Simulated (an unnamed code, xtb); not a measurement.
**C3H6O3SSi: 3 structures ranked**

3 gas-phase structures of C3H6O3SSi, from a drawn sample of its isomers (lower ones may exist). Each was relaxed with GFN2-xTB; where two conformers were screened, the lower at r2SCAN-D4/def2-SVP//GFN2-xTB is listed:

A. `CC(=S)OC(=O)O[SiH3]`, a singlet
B. `C=C(C=O)S[SiH](O)O`, a singlet
C. `O=C1O[SiH2][C@H](CS)O1`, a singlet

**Question.** Which do you expect lowest at r2SCAN-D4/def2-SVP//GFN2-xTB, and how would the others follow?

**Answer.** Calculated order at r2SCAN-D4/def2-SVP//GFN2-xTB: B (0.000), C (1.273), A (1.580) eV.

Energies above the lowest of each column, in eV; the last columns are at r2SCAN-D4/def2-SVP geometries:

```tsv
structure	GFN2-xTB	HF/STO-3G	r2SCAN-D4/def2-SVP//GFN2-xTB	r2SCAN-D4/def2-SVP	CCSD(T)/def2-SVP + ΔMP2/def2-TZVPP
B	0.000	1.696	0.000	0.000	0.000
C	0.083	0.000	1.273	1.249	1.797
A	0.106	1.414	1.580	1.577	2.238
```

CCSD(T)/def2-SVP + ΔMP2/def2-TZVPP puts B lowest; HF/STO-3G picks C. Flexible structures stand in one conformer each, not always the lowest. The ΔMP2 step shifts differences by up to 0.708 eV, which makes them less sure. ΔMP2 is the change of the MP2 energy from the smaller to the larger basis.

Programs: unnamed code, xtb 6.7.1.

Wall-clock times with 14 atoms in the input: unnamed code (15 runs), 0.24 to 45 s each. They ran on 4 threads of Arm Neoverse V2. The hosts were shared with other jobs. The unnamed code was a development build.
